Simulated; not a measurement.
Values are calculated unless marked as measured or tabulated.
The table gives one normalised radial function P(r) = r R(r) (large component) of Rf+ in [Rn] 5f14 6d1 7s2 (r in bohr). Code: a radial shooting solver on a logarithmic mesh with Libxc functionals. Model: Dirac Kohn-Sham, PBE, spin-unpolarised, spherical densities, point nucleus; open shells fill j = l - 1/2 first.

| r | P |
|---|---|
| 0.001997 | 0.0002 |
| 0.002728 | 0.0004 |
| 0.003727 | 0.0007 |
| 0.005132 | 0.0014 |
| 0.007011 | 0.0029 |
| 0.009578 | 0.0059 |
| 0.01319 | 0.0120 |
| 0.01802 | 0.0234 |
| 0.02462 | 0.0434 |
| 0.0339 | 0.0756 |
| 0.04632 | 0.1152 |
| 0.06327 | 0.1460 |
| 0.08644 | 0.1319 |
| 0.119 | 0.0334 |
| 0.1626 | -0.1206 |
| 0.2222 | -0.2031 |
| 0.306 | -0.0701 |
| 0.418 | 0.1983 |
| 0.5711 | 0.3018 |
| 0.7864 | 0.0502 |
| 1.074 | -0.3611 |
| 1.468 | -0.6491 |
| 2.005 | -0.6955 |
| 2.761 | -0.5498 |
| 3.772 | -0.3308 |
| 5.154 | -0.1421 |
| 7.097 | -0.0376 |
| 9.696 | -0.0055 |

Which n and l does it have? It may be an empty orbital.

Answer. n = 6, l = 2: the number of nodes gives n - l - 1 = 3, the rise at small r points to l (for j = l - 1/2 the large component starts as r^gamma with gamma = sqrt(l^2 - (Z/c)^2) = 1.85 and the r^(l+1) term takes over further out; the orbital of l - 1 with the same j starts with the same power, but with a larger coefficient, and does not steepen), and the extent must fit the shell. The curve is that of 6d3/2; the two j differ most near the nucleus, where j = l - 1/2 has the larger amplitude, and in heavy atoms j = l - 1/2 is also the more compact. 6d3/2: eigenvalue -9.902 eV, 3 radial nodes at r = 0.128, 0.333, 0.818 bohr, <r> = 2.37 bohr, 90 % of the charge inside 3.68 bohr.

Time and hardware: the run behind this took 0.26 s on one thread (processor not recorded).
